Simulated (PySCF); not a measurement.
C₅H₄NO₃S (charge -1).
Bonds: O1–S2 (double), S2–O3 (double), S2–O4, S2–C5, C5–C6 (aromatic), C6–C7 (aromatic), C7–C8 (aromatic), C8–C9 (aromatic), C9–N10 (aromatic), C5–N10 (aromatic). Hydrogens: H11 on C6; H12 on C7; H13 on C8; H14 on C9.

Structure optimised with GFN2-xTB, isolated species.

Problem. What internal coordinates does the optimisation give?

Solution. 
| bond | length (Å) |
| --- | --- |
| O1=S2, S2=O3, S2–O4 | 1.460 |
| S2–C5 | 1.831 |
| C5–C6 | 1.387 |
| C6–C7 | 1.383 |
| C7–C8 | 1.389 |
| C8–C9 | 1.386 |
| C9–N10 | 1.324 |
| C5–N10 | 1.319 |
| C6–H11 | 1.078 |
| C7–H12 | 1.084 |
| C8–H13 | 1.082 |
| C9–H14 | 1.085 |

Bonds in one row agree within 0.01 Å and their mean is given. A selection of angles:
| angle | degrees |
| --- | --- |
| O1–S2–O3 | 115.2 |
| O1–S2–O4 | 113.7 |
| O1–S2–C5 | 104.7 |
| O4–S2–C5 | 103.2 |
| S2–C5–C6 | 117.4 |
| S2–C5–N10 | 119.6 |
| C6–C5–N10 | 123.0 |
| C5–C6–C7 | 118.9 |
| C6–C7–C8 | 118.3 |
| C7–C8–C9 | 118.1 |
| C8–C9–N10 | 123.7 |
| C5–N10–C9 | 118.0 |

Torsions: O1–S2–C5–C6 -119° (anticlinal).

C5 (substituted aromatic carbon) is planar (angles 123.0°, 119.6° and 117.4°, sum 360.0°, 0.00 Å off the plane of its three neighbours). C8 (aromatic CH carbon) is planar (angles 121.1°, 120.8° and 118.1°, sum 360.0°, 0.00 Å off the plane of its three neighbours). Of the pairs four or more bonds apart, O4···H11 is among the closest relative to their van der Waals radii: 2.29 Å, 84 % of the sum of Bondi's values. N10 (pyridine-type nitrogen) is bent (angle 118.0°). The 6-membered ring C5–C6–C7–C8–C9–N10 has internal angles of 118.0° to 123.7°; it is planar, 0.00 Å rms from its mean plane, widest ring torsion 0°. C9 (aromatic CH next to a ring nitrogen) is planar (angles 123.7°, 120.7° and 115.5°, sum 360.0°, 0.00 Å off the plane of its three neighbours). C7 (aromatic CH carbon) is planar (angles 121.2°, 120.5° and 118.3°, sum 360.0°, 0.00 Å off the plane of its three neighbours).

Point group: Cs (tolerance 0.08 Å). Not checked by GFN2-xTB frequencies.

All values are computed, not measured.

Timing: the PBE0/pcSseg-1 NMR shielding run behind this (14 atoms in its input) took 35 s on one thread (processor not recorded).
